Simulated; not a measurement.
Task: The table gives one normalised radial function P(r) = r R(r) of Ra86+ in [He] (r in bohr). Method: scalar-relativistic Kohn-Sham, LDA (Slater exchange, VWN5 correlation), spin-polarised, spherical densities, finite nucleus; Fermi nuclear charge, rms radius 5.7211 fm; computed with a radial shooting solver on a logarithmic mesh with Libxc functionals.

r	P
0.0007122	2.1462
0.0008225	2.3756
0.0009499	2.6253
0.001106	2.9116
0.001277	3.2046
0.001487	3.5367
0.001717	3.8719
0.001999	4.2457
0.002309	4.6155
0.002666	4.9964
0.003104	5.4039
0.003585	5.7867
0.004173	6.1763
0.004819	6.5186
0.005566	6.8197
0.006479	7.0744
0.007483	7.2367
0.008711	7.3033
0.01006	7.2485
0.01162	7.0641
0.01353	6.7188
0.01562	6.2482
0.01819	5.6118
0.021	4.9004
0.02445	4.0749
0.02824	3.2697
0.03261	2.4928
0.03796	1.7555
0.04384	1.1737
0.05104	0.7038
0.05895	0.3944

Which n and l does it have? It may be an empty orbital.

Result: n = 1, l = 0: the number of nodes gives n - l - 1 = 0, the rise at small r (about r^(l+1), flatter next to the nucleus through relativity) gives l, and the extent must fit the shell. The curve is that of 1s. 1s: eigenvalue -116604 eV, 0 radial nodes, <r> = 0.0145 bohr, 90 % of the charge inside 0.0267 bohr.

The run behind this took 0.04 s on one thread (processor not recorded).
